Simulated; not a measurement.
Frontier orbitals of `C[C](=O)[GaH][SiH3]`.

Charge 0, multiplicity 1. Correlated methods include outer-core shells of Ga, which these sets cover unevenly. Scalar relativity is left out up to krypton. Geometry: relaxed with PBE0-D4/def2-TZVP. It is one conformer, not always the lowest. Basis def2-TZVPP.

| functional | HOMO (eV) | LUMO (eV) | gap (eV) |
| --- | --- | --- | --- |
| PBE | -5.37 | -2.41 | 2.96 |
| revPBE | -5.30 | -2.29 | 3.01 |
| PBE0 | -6.56 | -1.67 | 4.89 |
| r2SCANh | -6.02 | -1.97 | 4.05 |
| ωB97M-V | -8.74 | 0.04 | 8.78 |
| HF | -9.56 | 1.11 | 10.67 |

From PBE to PBE0 the HOMO moves by −1.19 eV and the LUMO by +0.74 eV, and with ωB97M-V by −3.37 and +2.45 eV, so the gap grows from 2.97 to 8.78 eV with exact exchange. A positive LUMO is unbound and depends on the basis.

Wall-clock times of runs on this molecule (12 atoms): PBE0-D4/def2-TZVPP single point, 4.4 s; PBE0-D4/def2-TZVP vibrational analysis, 4 min. They ran on 4 threads of Arm Neoverse V2. The hosts were shared with other jobs. The program was a development build.
